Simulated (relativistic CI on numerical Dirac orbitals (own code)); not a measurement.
# Og¹²⁺: q coefficients and field-shift factors

Calculated at this level of theory: Dirac-Coulomb-Breit CI, orbitals from a KLI potential per configuration, derivatives by finite differences, unscaled Slater integrals, QED left out (own radial code, finite nucleus).

Configurations in the expansion (outside the closed core [Xe] 4f14 5d10 5f14 6s2): 6p⁶6d⁵7s, 6p⁶6d⁵7p, 6p⁶6d⁴7s², 6p⁶6d⁶, 6p⁶6d⁵7d, 6p⁶6d³7s²7p, 6p⁵6d⁷. Levels of other configurations are missing.

With x = (α/α₀)² − 1 an excitation energy changes as ω = ω₀ + qx; K = 2q/ω₀ is the relative enhancement. Terms are leading LS components, so labels can repeat. The field-shift factor is F = δν/δ⟨r²⟩ for the transition from the lowest level.

Lowest level 6p⁶6d⁶ ³F4.

| Level | ω₀ (cm⁻¹) | q (cm⁻¹) | K | F (GHz/fm²) |
| --- | --- | --- | --- | --- |
| 6p⁶6d⁶ ³P2 | 8983.8 | -3664 | -0.816 | 35.2 |
| 6p⁶6d⁶ ³P0 | 28781.0 | -2606 | -0.181 | 98.5 |
| 6p⁶6d⁶ ⁵D3 | 53893.0 | 51020 | 1.89 | 140 |
| 6p⁶6d⁶ ⁵D4 | 57810.7 | 48740 | 1.69 | 122 |
| 6p⁶6d⁶ ⁵D1 | 59292.1 | 47820 | 1.61 | 168 |
| 6p⁶6d⁶ ³G5 | 69350.1 | 50360 | 1.45 | 116 |
| 6p⁶6d⁶ ³H6 | 70979.9 | 54090 | 1.52 | 81.7 |
| 6p⁶6d⁶ ³F2 | 76515.8 | 46710 | 1.22 | 155 |
| 6p⁶6d⁶ ³D3 | 77073.0 | 39790 | 1.03 | 227 |
| 6p⁶6d⁶ ³P0 | 88989.2 | 34770 | 0.781 | 225 |
| 6p⁶6d⁶ ³D2 | 92617.7 | 39130 | 0.845 | 291 |
| 6p⁶6d⁶ ³P1 | 92835.8 | 41650 | 0.897 | 243 |
| 6p⁶6d⁶ ¹G4 | 95415.3 | 49250 | 1.03 | 171 |

At this charge energies of transitions that change n are usually good to better than 1 %, and those within a shell (Δn = 0) to a few per cent. Terms inside the open d or f shell come out 10 to 20 % too wide with unscaled integrals. Levels and lines within the n = 5 or 6 shells can be off by up to 10 % or somewhat more, and those that change n by about 2 %, since core polarisation is missing.
